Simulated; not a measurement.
Gas-phase electronic energies from the program, PBE0-D4/def2-TZVP geometries. CCSD(T)/CBS is the MP2 limit (def2-TZVPP, def2-QZVPP) plus CCSD(T) − MP2 in def2-TZVPP, frozen cores. DFT in def2-TZVPP. B3LYP here is the variant with VWN-RPA as its local correlation; programs differ in this. HSE06 is defined as in plane-wave codes. def2 core potentials past Kr. For Hf, In, Se outer-core shells are correlated without core-valence functions, which leaves a few kJ/mol of doubt a bond. Scalar relativity is left out up to krypton. Each species was taken in one conformer, which may not be the lowest.

Reaction (redistribution): `[F][Hf]([F])([F])[c]1ccccc1` + `[CH3][In]([F])[SeH]` → `[F][Hf]([F])([F])[SeH]` + `[CH3][In]([F])[c]1ccccc1`

```tsv
level	ΔE (kJ/mol)	difference from CCSD(T)/CBS
LDA (SPW92)	-10.5	-2.5
PBE-D4	-5.0	3.0
revPBE-D4	-5.6	2.4
BLYP-D4	-3.4	4.6
r2SCAN-D4	-5.7	2.3
B97M-V	-3.8	4.2
PBE0-D4	-4.5	3.5
B3LYP-D4	-3.3	4.7
r2SCANh-D4	-5.4	2.6
r2SCAN0-D4	-4.9	3.1
HSE06-D4	-4.2	3.8
BHLYP-D4	-2.0	6.0
CAM-B3LYP-D4	-6.2	1.8
ωB97X-V	-6.6	1.4
ωB97M-V	-7.0	1.0
B2PLYP	-5.9	2.1
PBE-QIDH	-7.4	0.6
PBE	-4.1	3.9
BLYP	-1.3	6.7
r2SCAN	-5.6	2.4
PBE0	-3.9	4.1
B3LYP	-1.8	6.2
r2SCAN0	-4.7	3.3
BHLYP	-1.3	6.7
CAM-B3LYP	-5.5	2.5
LC-ωPBE	-8.8	-0.8
RPA@PBE/def2-TZVPP	-9.5	-1.5
HF/def2-SVP	9.6	17.6
CCSD/def2-SVP	11.6	19.6
CCSD(T)/def2-SVP	10.1	18.1
MP2/def2-TZVPP	-12.4	-4.4
SCS-MP2/def2-TZVPP	-9.5	-1.5
CCSD/def2-TZVPP	-7.3	0.7
CCSD(T)/def2-TZVPP	-9.1	-1.1
HF/def2-QZVPP	0.7	8.7
MP2/def2-QZVPP	-12.3	-4.3
SCS-MP2/def2-QZVPP	-9.3	-1.3
HF/CBS(def2)	0.5	8.5
MP2/CBS(def2)	-11.3	-3.3
CCSD/CBS(def2)	-6.2	1.8
CCSD(T)/CBS	-8.0	0
```

Largest T1 diagnostic among the species: 0.015.

At CCSD(T), def2-SVP lies +18.1 kJ/mol from the extrapolated value and def2-TZVPP −1.1 kJ/mol. Leaving LDA and LC-ωPBE aside and taking each functional with its dispersion term where it has one, the values spread over 5.4 kJ/mol, from PBE-QIDH to BHLYP-D4. LDA lies −6.4 kJ/mol from PBE without D4. In def2-TZVPP, CCSD(T) changes the Hartree–Fock value by −11.3 kJ/mol (the triples alone add −1.9 kJ/mol) and MP2 changes it by −14.6 kJ/mol.

CCSD(T)/CBS has its own doubt, a few kJ/mol and more with outer-core shells, so smaller differences from it don't rank the levels.

Wall-clock times of runs on species here (6 to 17 atoms): revPBE-D4/def2-TZVPP single point (4 runs), 1.6 to 3.4 s each on 2 to 4 threads, plus one NVIDIA H100 GPU for 2 of the runs; r2SCAN-D4/def2-TZVPP single point (4 runs), 3.8 to 4.7 s each on 2 to 4 threads, plus one NVIDIA H100 GPU for 2 of the runs; wB97X-V/def2-TZVPP single point (4 runs), 7 to 9.5 s each on 2 to 4 threads, plus one NVIDIA H100 GPU for 2 of the runs; CCSD(T)/def2-TZVPP single point (4 runs), 51 s to 3 min each on 2 to 4 threads, plus one NVIDIA H100 GPU for 2 of the runs. They ran on AMD EPYC 7R13 or Arm Neoverse V2 (where recorded). Some hosts and some GPUs were shared, and the program was a development build.
